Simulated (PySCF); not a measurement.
GeH₅NO, SMILES [NH2][GeH2][OH]. Heavy atoms are numbered as in [GeH2:1]([NH2:2])[OH:3]. Hydrogens are named by the atom that carries them.

The structure is a stationary point at B3LYP-D3(BJ)/def2-SVP. One conformer was computed; it need not be the lowest.

All values below come from PBE0/def2-TZVPD (PySCF).

ESP charges are fitted to the potential on shells at 1.4 to 2.0 van der Waals radii. Atomic charges (e), one atom of each kind:

| atom | meta-Löwdin | IAO | ESP fit |
|---|---|---|---|
| Ge1 (GeH2) | 0.85 | ___ | 0.73 |
| N2 (NH2) | -0.70 | -0.82 | -0.98 |
| O3 (OH) | -0.76 | -0.80 | -0.69 |
| H on Ge1 | -0.09 | ___ | -0.10 |
| H on N2 | 0.23 | 0.27 | 0.38 |
| H on O3 | 0.34 | ___ | 0.37 |

### Question
Fill in the missing entries. (Estimate from the structure and the level; the computed values follow.)

### Answer

- Ge1 (GeH2), IAO: 0.97
- H on Ge1, IAO: -0.12
- H on O3, IAO: 0.36
